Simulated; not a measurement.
Reactions of BH$_{9}$Si$_{2}$Sn (`[BH2][SnH2][SiH2][SiH3]`).

Program: an electronic-structure code. Geometries: PBE0-D4/def2-TZVP. ΔE: electronic, gas phase. CCSD(T)/CBS adds triple-zeta CCSD(T) − MP2 to the extrapolated MP2 energy (def2 sets, frozen cores). This one scheme is used for every species. Functionals use def2-TZVPP. def2 core potentials past Kr. For Sn, Te outer-core shells are correlated without core-valence functions, which leaves a few kJ/mol of doubt a bond. One conformer a species, not always the lowest.

```csv
reaction,r2SCAN-D4 (kJ/mol),CCSD(T)/CBS(def2) (kJ/mol)
`[BH2][SnH2][SiH2][SiH3]` + `COC=O` → `O=CO[SiH2][SiH3]` + `[BH2][SnH2][CH3]`,-91,-101
`[BH2][SnH2][SiH2][SiH3]` + `N[SiH2][SiH2]Cl` → `[SiH3]N[SiH2][SiH2]Cl` + `[BH2][SnH2][SiH3]`,-37,-43
`[BH2][SnH2][SiH2][SiH3]` + `NC[TeH]` → `[BH2][SnH2][NH2]` + `[SiH3][SiH2]C[TeH]`,-27,-38
`[BH2][SnH2][SiH2][SiH3]` + `OCF` → `BOCF` + `[SiH3][SiH2][SnH3]`,-145,-139
`[BH2][SnH2][SiH2][SiH3]` + `[OH][SnH]([F])[F]` → `[F][SnH]([F])[O][SiH3]` + `[BH2][SnH2][SiH3]`,-80,-89
`[BH2][SnH2][SiH2][SiH3]` + `CBF` → `BB(C)F` + `[SiH3][SiH2][SnH3]`,14,23
`[BH2][SnH2][SiH2][SiH3]` + `NCBCl` → `[SiH3]NCBCl` + `[BH2][SnH2][SiH3]`,-19,-25
`[BH2][SnH2][SiH2][SiH3]` + `FBS` → `[BH2][SnH2][BH]F` + `[SiH3][SiH2]S`,87,82
`[BH2][SnH2][SiH2][SiH3]` + dimethyl telluride → `[BH2][SnH2][CH3]` + `C[Te][SiH2][SiH3]`,-36,-38
`[BH2][SnH2][SiH2][SiH3]` + `C=CNC` → `BN(C)C=C` + `[SiH3][SiH2][SnH3]`,-168,-167
```

Largest T1 diagnostic: 0.016, for `O=CO[SiH2][SiH3]`.

Wall times of runs on species here (5 to 13 atoms): PBE0-D4/def2-TZVPP single point (26 runs), 0.65 to 10 s each; r2SCAN-D4/def2-TZVPP single point (26 runs), 1.1 to 10 s each; CCSD(T)/def2-TZVPP single point (26 runs), 4.3 s to 10 min each; PBE0-D4/def2-TZVP vibrational analysis (23 runs), 15 s to 4 min each. They ran on 2 to 4 threads of various AMD EPYC, Arm Neoverse and Intel Xeon processors (where recorded). Some hosts were shared with other jobs. The program was a development build.
